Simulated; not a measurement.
Reactions of H$_{7}$NOSi$_{2}$, SMILES `N[SiH2]O[SiH3]`.

Isolated molecules relaxed with PBE0-D4/def2-TZVP; ΔE leaves out vibrations. CCSD(T)/CBS adds triple-zeta CCSD(T) − MP2 to the extrapolated MP2 energy (def2 sets, frozen cores). This one scheme is used for every species. Functionals use def2-TZVPP. B3LYP here is the variant with VWN-RPA as its local correlation; programs differ in this. Open shells (•) are unrestricted, without spin–orbit coupling. Elements past krypton have def2 core potentials. For Br, Te outer-core shells are correlated without core-valence functions, which leaves a few kJ/mol of doubt a bond. Scalar relativity is left out up to krypton. One conformer a species, not always the lowest.

```csv
reaction,CCSD(T)/CBS(def2) (eV)
`N[SiH2]O[SiH3]` → `N[SiH2][O]`• + `[SiH3]`•,5.81
`N[SiH2]O[SiH3]` + `C[Si](N)(Cl)Cl` → `N[SiH2][Si](N)(Cl)Cl` + `CO[SiH3]`,2.52
`N[SiH2]O[SiH3]` + `BCB[SiH2]F` → `F[SiH2]BC[SiH3]` + `BO[SiH2]N`,-0.33
`N[SiH2]O[SiH3]` + `O=C[Te][SiH3]` → `N[SiH2]O[SiH2][SiH3]` + `O=C[TeH]`,0.65
`N[SiH2]O[SiH3]` + HBr → `[SiH3]O[SiH2]Br` + NH₃,?
`N[SiH2]O[SiH3]` + `N[SiH3]` → `[SiH3]N[SiH2]O[SiH3]` + NH₃,?
`N[SiH2]O[SiH3]` → `O[SiH3]` + `N[SiH]`,2.93
`N[SiH2]O[SiH3]` + `C=NCF` → `C=NC(F)[SiH2]N` + `O[SiH3]`,1.43
`N[SiH2]O[SiH3]` + H₂S → `[SiH3]O[SiH2]S` + NH₃,-0.04
`N[SiH2]O[SiH3]` + `[NH2][AlH2]` → `[AlH2][NH][SiH2]O[SiH3]` + NH₃,?
```

(1) Fill in the missing values. (An estimate is asked.)

Largest T1 diagnostic: 0.018, for `N[SiH2][O]`•.

## Answers

(1) The program gave: `N[SiH2]O[SiH3]` + HBr → `[SiH3]O[SiH2]Br` + NH₃: -0.43 eV; `N[SiH2]O[SiH3]` + `N[SiH3]` → `[SiH3]N[SiH2]O[SiH3]` + NH₃: -0.16 eV; `N[SiH2]O[SiH3]` + `[NH2][AlH2]` → `[AlH2][NH][SiH2]O[SiH3]` + NH₃: -0.10 eV.

Wall times of runs on species here (2 to 14 atoms): PBE0-D4/def2-TZVPP single point (25 runs), 0.25 to 6.5 s each on 2 to 4 threads, plus one NVIDIA H100 GPU for 4 of the runs; PBE0-D4/def2-TZVP vibrational analysis (19 runs), 2.9 s to 2.9 min each on 2 to 4 threads, plus one NVIDIA H100 GPU for one of the runs. They ran on various AMD EPYC, Arm Neoverse and Intel Xeon processors (where recorded). Some hosts and some GPUs were shared with other jobs. The program was a development build.
